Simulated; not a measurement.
Rf I, configuration [Rn] 5f13 6d2 7s2 7p1 (not the ground configuration). All-electron calculation, scalar-relativistic Kohn-Sham, r2SCAN, spin-polarised, spherical densities, finite nucleus; open shells are filled with parallel spins first (spin-orbit coupling, left out, can overturn this in heavy ions); meta-GGA in the generalised Kohn-Sham scheme; Fermi nuclear charge, rms radius 5.95 fm (estimated from 0.836 A^(1/3) + 0.57 fm). Program: a radial shooting solver on a logarithmic mesh with Libxc functionals. Some entries of the table are withheld. Estimate them.

orbital,occ.,eigenvalue (hartree),<r> (bohr),<1/r> (bohr^-1)
1s down,1,-5799.705,0.01124,156.3
1s up,1,-5799.705,0.01124,156.3
2s up,1,-1141.505,0.04711,36.95
2s down,1,-1141.502,0.04711,36.95
2p up,3,-899.4006,0.04576,28.36
2p down,3,-899.3985,0.04576,28.36
3s up,1,-300.0702,0.1221,13.41
3s down,1,-300.0605,0.1221,13.41
3p up,3,-234.4815,0.1294,11.05
3p down,3,-234.4707,0.1294,11.06
3d up,5,-188.0512,0.1187,10.07
3d down,5,-188.0419,0.1187,10.07
4s up,1,-82.38679,0.2614,5.874
4s down,1,-82.38114,0.2614,5.873
4p up,3,-61.03260,0.2872,4.972
4p down,3,-61.02928,0.2872,4.971
4d up,5,-43.24948,0.2967,4.470
4d down,5,-43.24486,0.2967,4.470
4f up,7,-25.76925,0.2851,4.122
4f down,7,-25.76005,0.2851,4.122
5s up,1,-19.83422,0.5270,2.727
5s down,1,-19.80572,0.5268,2.729
5p up,3,-12.94734,0.6003,2.296
5p down,3,-12.91158,0.6001,2.297
5d up,5,-6.71165,0.6868,1.944
5d down,5,-6.67251,0.6866,1.945
6s up,1,-3.17387,1.135,1.182
6s down,1,-3.13230,1.132,1.185
6p up,3,-1.50100,1.430,0.9080
6p down,3,-1.44689,1.421,0.9140
5f up,7,-0.97917,0.9172,1.435
5f down,6,-0.93613,0.9144,1.438
7s up,1,-0.31743,3.057,(1)
7s down,1,-0.25806,3.116,(2)
6d up,2,(3),2.363,0.5479
6d down,0,(4),2.381,0.5465
7p up,1,-0.09050,4.536,0.2747
7p down,0,-0.03432,4.326,0.2851

Answer. 
(1) 7s up <1/r> (bohr^-1): 0.4131
(2) 7s down <1/r> (bohr^-1): 0.4031
(3) 6d up eigenvalue (hartree): -0.21410
(4) 6d down eigenvalue (hartree): -0.14646

The run behind this took 0.45 s (wall time) on one thread of Arm Neoverse N1. The host was shared with other jobs.
